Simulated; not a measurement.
C$_{2}$H$_{5}$NSe, SMILES `CC(N)=[Se]`. Charge 0, multiplicity 1.

```xyz
9

C    -0.4488    0.9284   -0.3946
C     0.5386   -0.0558    0.1468
N     0.0456   -1.2713    0.3859
Se    2.2553    0.3578    0.4725
H     0.0482    1.8510   -0.6779
H    -0.9703    0.5154   -1.2645
H    -1.2016    1.1542    0.3682
H     0.6501   -1.9813    0.7640
H    -0.9171   -1.4985    0.1996
```

**Question.** What are the harmonic wavenumbers in cm⁻¹ at PBE0-D4/def2-TZVP (finite differences of forces, unscaled)? (Estimate.)

**Answer.** Computed: 34, 326, 377, 383, 498, 626, 638, 983, 1018, 1025, 1315, 1381, 1423, 1470, 1476, 1641, 3038, 3099, 3192, 3582, 3715.

**Question.** Is this a minimum?

**Answer.** Yes, all 21 modes are real.

**Question.** Give the ideal-gas thermochemistry at 298.15 K and 1 bar (rigid rotor, harmonic oscillator; point group C1, symmetry number 1).

**Answer.** Zero-point energy 186.9 kJ/mol; H(298) − E = 203.5 kJ/mol; entropy 322.2 J/(mol·K), of which translation 168.8, rotation 108.5, vibration 44.9; G(298) − E = 107.5 kJ/mol. Modes under 100 cm⁻¹ are hindered rotations or soft bends, so the harmonic entropy is rough.

**Question.** And at 400, 500, 600, 800 and 1000 K?

**Answer.** 
```csv
T (K),H − E (kJ/mol),S (J/mol/K),G − E (kJ/mol)
400,212.7,348.4,73.3
500,223.1,371.7,37.3
600,234.8,393.0,-1.0
800,261.3,430.9,-83.5
1000,290.8,463.8,-173.0
```

Wall times of runs on this molecule (9 atoms): PBE0-D4/def2-TZVP relaxation, 63 s; PBE0-D4/def2-TZVP vibrational analysis, 1.8 min. They ran on 4 threads of Arm Neoverse V1. The hosts were shared, and the program was a development build.
